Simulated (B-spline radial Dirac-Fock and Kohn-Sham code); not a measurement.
# X-ray scattering factor of Fm⁶⁶⁺

System: the Fm⁶⁶⁺ ion, [Ar] 3d10 4s2 4p4.

The computed values come from a radial finite-basis atomic code: relativistic Hartree-Fock (Dirac-Fock) wave functions, averaged over the configuration. f₀ is the Fourier transform of the spherical electron density, S the Waller-Hartree incoherent function, and s = sin θ/λ. The electron scattering factor follows from the Mott-Bethe formula f_e = 0.023934 Å⁻¹·(Z − f₀)/s².

```
s (Å⁻¹)      f₀       S  f_e (Å)
      0  34.000   0.000        –
   0.05  33.985   0.016  632.003
    0.1  33.939   0.062  158.109
   0.15  33.864   0.140   70.351
    0.2  33.759   0.247   39.635
   0.25  33.625   0.384   25.418
    0.3  33.462   0.548   17.695
   0.35  33.272   0.739   13.037
    0.4  33.055   0.954   10.014
   0.45  32.812   1.192    7.941
    0.5  32.545   1.452    6.458
    0.6  31.942   2.026    4.525
    0.7  31.256   2.660    3.358
    0.8  30.500   3.339    2.599
    0.9  29.686   4.047    2.078
      1  28.826   4.771    1.703
    1.1  27.933   5.500    1.425
    1.2  27.019   6.226    1.213
    1.4  25.170   7.644    0.914
    1.6  23.355   8.993    0.717
    1.8  21.626  10.259    0.579
      2  20.016  11.440    0.479
    2.5  16.576  14.041    0.319
      3  13.865  16.216    0.229
    3.5  11.674  18.091    0.173
      4   9.871  19.761    0.135
      5   7.274  22.625    0.089
      6   5.813  24.901    0.063
```

f₀ starts at the number of electrons, 34, and has fallen to half at s ≈ 2.44 Å⁻¹. The sum of ⟨r²⟩ over the electrons is 0.8230 bohr². For an ion f_e diverges as s goes to zero, because of the net charge.
